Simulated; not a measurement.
Input (B3LYP-D3(BJ)/def2-TZVP):

Input:
```yaml
crystal:
  periodic: [false, false, false]
  atoms:
    - {symbol: C, position_ang: [2.58944578, -0.18154500, -0.00760394]}
    - {symbol: C, position_ang: [1.33111192, -0.67029281, -0.21927649]}
    - {symbol: C, position_ang: [0.16847076, 0.07820613, -0.33181356]}
    - {symbol: C, position_ang: [0.17905934, 1.56658277, -0.21562872]}
    - {symbol: C, position_ang: [-1.15223910, -0.59294812, -0.51981944]}
    - {symbol: C, position_ang: [-1.94835004, -0.63195240, 0.79226490]}
    - {symbol: H, position_ang: [3.43474664, -0.84129400, 0.06376266]}
    - {symbol: H, position_ang: [2.78379722, 0.87040878, 0.09506126]}
    - {symbol: H, position_ang: [1.22449654, -1.74524662, -0.31132187]}
    - {symbol: H, position_ang: [-0.81768876, 1.97554822, -0.35895027]}
    - {symbol: H, position_ang: [0.84329947, 2.00614187, -0.96102661]}
    - {symbol: H, position_ang: [0.54416202, 1.87808239, 0.76444467]}
    - {symbol: H, position_ang: [-1.74052817, -0.05268907, -1.26772087]}
    - {symbol: H, position_ang: [-1.00739629, -1.61562597, -0.87408869]}
    - {symbol: H, position_ang: [-2.12257403, 0.37477489, 1.16392202]}
    - {symbol: H, position_ang: [-1.39676211, -1.18629539, 1.54789565]}
    - {symbol: H, position_ang: [-2.90990526, -1.11587141, 0.63702429]}
basis:
  gaussian:
    orbitals: def2-TZVP
hamiltonian:
  xc: b3lyp
  dispersion: d3bj
magnetization: {spin_polarized: true, initial_magnetization: 1}
relax: {f_tol: 0.002, max_steps: 150}
```

Output:

```
Functional definition: B3LYP
integrals: 0.19 GiB planned
1564 factors; their error is unknown
0.36 GiB of the device are held for the grids
1.52 GiB of device memory are held for the factors and their scratch space
mean field: 1.79 GiB planned
mean field evaluation 1: about -6387.0646 eV, gradient 5.7e1 eV
mean field evaluation 2: about -6377.9929 eV, gradient 6.9e1 eV
mean field evaluation 4: about -6402.7207 eV, gradient 6.7e0 eV
mean field evaluation 8: about -6402.9437 eV, gradient 1.5e-1 eV
mean field evaluation 16: about -6402.9091 eV, gradient 7.4e-4 eV
mean field -6402.90912297 eV, -235.3025702215 hartree, gradient 1.6e-5 eV, S^2 0.773962; 0 other end points of the search recorded, 0 dependent functions left out
the calculation of the forces begins
reference -6402.90943984 eV, -235.3025818663 hartree; 24, 23 occupied and 228, 229 virtual orbitals, 1564 factors
relax step   1: F+E_penalty+E_count = -6403.53705673 eV  Δ(F+E_penalty+E_count) = +0.000e0 eV  max|allowed force component| = 2.503e-1 eV/Å  Δτ_max = 0.0000 Å  (37 SCF iters, accepted)
these checks for a lower state are left out or cut short: starts, cluster_reference, orbital_swaps, neighbouring_geometries, increment
integrals: 0.19 GiB planned
1564 factors; their error is unknown
0.36 GiB of the device are held for the grids
1.52 GiB of device memory are held for the factors and their scratch space
mean field: 1.79 GiB planned
mean field -6402.92666396 eV, -235.3032148409 hartree, gradient 2.1e-5 eV, S^2 0.774692; 0 other end points of the search recorded, 0 dependent functions left out
the calculation of the forces begins
reference -6402.92698197 eV, -235.3032265275 hartree; 24, 23 occupied and 228, 229 virtual orbitals, 1564 factors
relax step   2: F+E_penalty+E_count = -6403.55043556 eV  Δ(F+E_penalty+E_count) = -1.338e-2 eV  max|allowed force component| = 6.353e-2 eV/Å  Δτ_max = 0.0386 Å  (38 SCF iters, accepted)
these checks for a lower state are left out or cut short: starts, cluster_reference, orbital_swaps, neighbouring_geometries, increment
integrals: 0.19 GiB planned
1564 factors; their error is unknown
0.36 GiB of the device are held for the grids
1.52 GiB of device memory are held for the factors and their scratch space
mean field: 1.78 GiB planned
mean field evaluation 32: about -6402.9657 eV, gradient 4.6e-3 eV
mean field -6402.92932144 eV, -235.3033125014 hartree, gradient 1.8e-5 eV, S^2 0.774960; 0 other end points of the search recorded, 0 dependent functions left out
the calculation of the forces begins
reference -6402.92963967 eV, -235.3033241962 hartree; 24, 23 occupied and 228, 229 virtual orbitals, 1564 factors
relax step   3: F+E_penalty+E_count = -6403.55194322 eV  Δ(F+E_penalty+E_count) = -1.508e-3 eV  max|allowed force component| = 2.615e-2 eV/Å  Δτ_max = 0.0242 Å  (36 SCF iters, accepted)
these checks for a lower state are left out or cut short: starts, cluster_reference, orbital_swaps, neighbouring_geometries, increment
integrals: 0.19 GiB planned
1564 factors; their error is unknown
0.36 GiB of the device are held for the grids
1.52 GiB of device memory are held for the factors and their scratch space
mean field: 1.78 GiB planned
mean field -6402.93030883 eV, -235.3033487875 hartree, gradient 2.6e-5 eV, S^2 0.775017; 0 other end points of the search recorded, 0 dependent functions left out
the calculation of the forces begins
reference -6402.93062704 eV, -235.3033604815 hartree; 24, 23 occupied and 228, 229 virtual orbitals, 1564 factors
relax step   4: F+E_penalty+E_count = -6403.55266093 eV  Δ(F+E_penalty+E_count) = -7.177e-4 eV  max|allowed force component| = 2.649e-2 eV/Å  Δτ_max = 0.0265 Å  (36 SCF iters, accepted)
these checks for a lower state are left out or cut short: starts, cluster_reference, orbital_swaps, neighbouring_geometries, increment
integrals: 0.19 GiB planned
1564 factors; their error is unknown
[...]
the calculation of the forces begins
reference -6402.93329616 eV, -235.3034585698 hartree; 24, 23 occupied and 228, 229 virtual orbitals, 1564 factors
relax step  20: F+E_penalty+E_count = -6403.55574213 eV  Δ(F+E_penalty+E_count) = -9.712e-5 eV  max|allowed force component| = 4.887e-2 eV/Å  Δτ_max = 0.0057 Å  (37 SCF iters, accepted)
these checks for a lower state are left out or cut short: starts, cluster_reference, orbital_swaps, neighbouring_geometries, increment
integrals: 0.19 GiB planned
1564 factors; their error is unknown
0.36 GiB of the device are held for the grids
1.51 GiB of device memory are held for the factors and their scratch space
mean field: 1.79 GiB planned
mean field evaluation 160: about -6402.9332 eV, gradient 5.4e-4 eV
mean field -6402.93314360 eV, -235.3034529633 hartree, gradient 1.4e-5 eV, S^2 0.774944; 0 other end points of the search recorded, 0 dependent functions left out
the calculation of the forces begins
reference -6402.93346152 eV, -235.3034646467 hartree; 24, 23 occupied and 228, 229 virtual orbitals, 1564 factors
relax step  21: F+E_penalty+E_count = -6403.55593084 eV  Δ(F+E_penalty+E_count) = -1.887e-4 eV  max|allowed force component| = 1.144e-2 eV/Å  Δτ_max = 0.0135 Å  (36 SCF iters, accepted)
these checks for a lower state are left out or cut short: starts, cluster_reference, orbital_swaps, neighbouring_geometries, increment
integrals: 0.19 GiB planned
1564 factors; their error is unknown
0.36 GiB of the device are held for the grids
1.51 GiB of device memory are held for the factors and their scratch space
mean field: 1.78 GiB planned
mean field -6402.93319256 eV, -235.3034547624 hartree, gradient 1.6e-5 eV, S^2 0.774934; 0 other end points of the search recorded, 0 dependent functions left out
the calculation of the forces begins
reference -6402.93351043 eV, -235.3034664442 hartree; 24, 23 occupied and 228, 229 virtual orbitals, 1564 factors
relax step  22: F+E_penalty+E_count = -6403.55596996 eV  Δ(F+E_penalty+E_count) = -3.912e-5 eV  max|allowed force component| = 4.030e-3 eV/Å  Δτ_max = 0.0091 Å  (36 SCF iters, accepted)
these checks for a lower state are left out or cut short: starts, cluster_reference, orbital_swaps, neighbouring_geometries, increment
integrals: 0.19 GiB planned
1564 factors; their error is unknown
0.36 GiB of the device are held for the grids
1.51 GiB of device memory are held for the factors and their scratch space
mean field: 1.79 GiB planned
mean field -6402.93330578 eV, -235.3034589233 hartree, gradient 2.0e-5 eV, S^2 0.774937; 0 other end points of the search recorded, 0 dependent functions left out
the calculation of the forces begins
reference -6402.93362351 eV, -235.3034705997 hartree; 24, 23 occupied and 228, 229 virtual orbitals, 1564 factors
relax step  23: F+E_penalty+E_count = -6403.55601802 eV  Δ(F+E_penalty+E_count) = -4.806e-5 eV  max|allowed force component| = 1.220e-2 eV/Å  Δτ_max = 0.0265 Å  (35 SCF iters, accepted)
these checks for a lower state are left out or cut short: starts, cluster_reference, orbital_swaps, neighbouring_geometries, increment
integrals: 0.19 GiB planned
1564 factors; their error is unknown
0.36 GiB of the device are held for the grids
1.51 GiB of device memory are held for the factors and their scratch space
mean field: 1.78 GiB planned
mean field -6402.93341463 eV, -235.3034629235 hartree, gradient 1.7e-5 eV, S^2 0.774944; 0 other end points of the search recorded, 0 dependent functions left out
the calculation of the forces begins
reference -6402.93373228 eV, -235.3034745971 hartree; 24, 23 occupied and 228, 229 virtual orbitals, 1564 factors
relax step  24: F+E_penalty+E_count = -6403.55604070 eV  Δ(F+E_penalty+E_count) = -2.268e-5 eV  max|allowed force component| = 1.375e-2 eV/Å  Δτ_max = 0.0194 Å  (36 SCF iters, accepted)
these checks for a lower state are left out or cut short: starts, cluster_reference, orbital_swaps, neighbouring_geometries, increment
integrals: 0.19 GiB planned
1564 factors; their error is unknown
0.36 GiB of the device are held for the grids
1.51 GiB of device memory are held for the factors and their scratch space
mean field: 1.78 GiB planned
mean field -6402.93346235 eV, -235.3034646771 hartree, gradient 1.5e-5 eV, S^2 0.774947; 0 other end points of the search recorded, 0 dependent functions left out
the calculation of the forces begins
reference -6402.93377997 eV, -235.3034763495 hartree; 24, 23 occupied and 228, 229 virtual orbitals, 1564 factors
relax step  25: F+E_penalty+E_count = -6403.55605425 eV  Δ(F+E_penalty+E_count) = -1.355e-5 eV  max|allowed force component| = 8.087e-3 eV/Å  Δτ_max = 0.0075 Å  (36 SCF iters, accepted)
these checks for a lower state are left out or cut short: starts, cluster_reference, orbital_swaps, neighbouring_geometries, increment
integrals: 0.19 GiB planned
1564 factors; their error is unknown
0.36 GiB of the device are held for the grids
1.51 GiB of device memory are held for the factors and their scratch space
mean field: 1.78 GiB planned
mean field evaluation 192: about -6402.9690 eV, gradient 4.9e-1 eV
mean field -6402.93347498 eV, -235.3034651412 hartree, gradient 1.5e-5 eV, S^2 0.774949; 0 other end points of the search recorded, 0 dependent functions left out
the calculation of the forces begins
reference -6402.93379257 eV, -235.3034768124 hartree; 24, 23 occupied and 228, 229 virtual orbitals, 1564 factors
relax step  26: F+E_penalty+E_count = -6403.55605498 eV  Δ(F+E_penalty+E_count) = -7.310e-7 eV  max|allowed force component| = 5.996e-3 eV/Å  Δτ_max = 0.0044 Å  (37 SCF iters, accepted)
these checks for a lower state are left out or cut short: starts, cluster_reference, orbital_swaps, neighbouring_geometries, increment
integrals: 0.19 GiB planned
1564 factors; their error is unknown
0.36 GiB of the device are held for the grids
1.51 GiB of device memory are held for the factors and their scratch space
mean field: 1.78 GiB planned
mean field -6402.93347881 eV, -235.3034652819 hartree, gradient 1.5e-5 eV, S^2 0.774948; 0 other end points of the search recorded, 0 dependent functions left out
the calculation of the forces begins
reference -6402.93379641 eV, -235.3034769536 hartree; 24, 23 occupied and 228, 229 virtual orbitals, 1564 factors
relax step  27: F+E_penalty+E_count = -6403.55605752 eV  Δ(F+E_penalty+E_count) = -2.538e-6 eV  max|allowed force component| = 2.766e-3 eV/Å  Δτ_max = 0.0006 Å  (37 SCF iters, accepted)
these checks for a lower state are left out or cut short: starts, cluster_reference, orbital_swaps, neighbouring_geometries, increment
integrals: 0.19 GiB planned
1564 factors; their error is unknown
0.36 GiB of the device are held for the grids
1.51 GiB of device memory are held for the factors and their scratch space
mean field: 1.78 GiB planned
mean field -6402.93346941 eV, -235.3034649366 hartree, gradient 1.5e-5 eV, S^2 0.774946; 0 other end points of the search recorded, 0 dependent functions left out
the calculation of the forces begins
reference -6402.93378701 eV, -235.3034766082 hartree; 24, 23 occupied and 228, 229 virtual orbitals, 1564 factors
relax step  28: F+E_penalty+E_count = -6403.55605857 eV  Δ(F+E_penalty+E_count) = -1.052e-6 eV  max|allowed force component| = 8.609e-4 eV/Å  Δτ_max = 0.0005 Å  (37 SCF iters, accepted)
integrals: 0.19 GiB planned
1564 factors; their error is unknown
0.36 GiB of the device are held for the grids
1.51 GiB of device memory are held for the factors and their scratch space
mean field: 1.78 GiB planned
mean field evaluation 224: about -6402.9630 eV, gradient 1.0e0 eV
mean field -6402.93346941 eV, -235.3034649366 hartree, gradient 1.5e-5 eV, S^2 0.774946; 1 other end points of the search recorded, 0 dependent functions left out
the calculation of the forces begins
reference -6402.93378701 eV, -235.3034766082 hartree; 24, 23 occupied and 228, 229 virtual orbitals, 1564 factors
Total energy: -6403.55637617 eV, -235.3263563378 hartree
Atom 0 at     2.643585    -0.174324    -0.117519 Å, force     0.000248     0.000036    -0.000009 eV/Å
Atom 1 at     1.374241    -0.671875    -0.302031 Å, force    -0.000040    -0.000426     0.000106 eV/Å
Atom 2 at     0.186620     0.052768    -0.322357 Å, force    -0.000061     0.000861     0.000049 eV/Å
Atom 3 at     0.164171     1.539514    -0.141319 Å, force    -0.000169    -0.000108    -0.000075 eV/Å
Atom 4 at    -1.130722    -0.645890    -0.466321 Å, force    -0.000168    -0.000156     0.000085 eV/Å
Atom 5 at    -2.000380    -0.564912     0.798205 Å, force    -0.000043    -0.000312     0.000090 eV/Å
Atom 6 at     3.501631    -0.831250    -0.122599 Å, force     0.000044    -0.000020     0.000100 eV/Å
Atom 7 at     2.832937     0.878715     0.039297 Å, force     0.000051     0.000071    -0.000081 eV/Å
Atom 8 at     1.281343    -1.745908    -0.441737 Å, force     0.000176    -0.000013    -0.000149 eV/Å
Atom 9 at    -0.747738     1.972121    -0.556964 Å, force    -0.000023    -0.000019     0.000075 eV/Å
Atom 10 at     1.016803     2.020697    -0.622882 Å, force     0.000179    -0.000018    -0.000014 eV/Å
Atom 11 at     0.197799     1.816942     0.918716 Å, force    -0.000013    -0.000108    -0.000048 eV/Å
Atom 12 at    -1.689139    -0.200139    -1.299098 Å, force     0.000004     0.000055    -0.000128 eV/Å
Atom 13 at    -0.965163    -1.694410    -0.723681 Å, force    -0.000069     0.000011    -0.000013 eV/Å
Atom 14 at    -2.215628     0.470791     1.066329 Å, force     0.000023     0.000149    -0.000118 eV/Å
Atom 15 at    -1.493909    -1.031678     1.644947 Å, force    -0.000053     0.000006     0.000003 eV/Å
Atom 16 at    -2.953305    -1.075178     0.646137 Å, force    -0.000086    -0.000006     0.000125 eV/Å
Dipole moment:    -0.146044     0.036686     0.008790 e Å
```
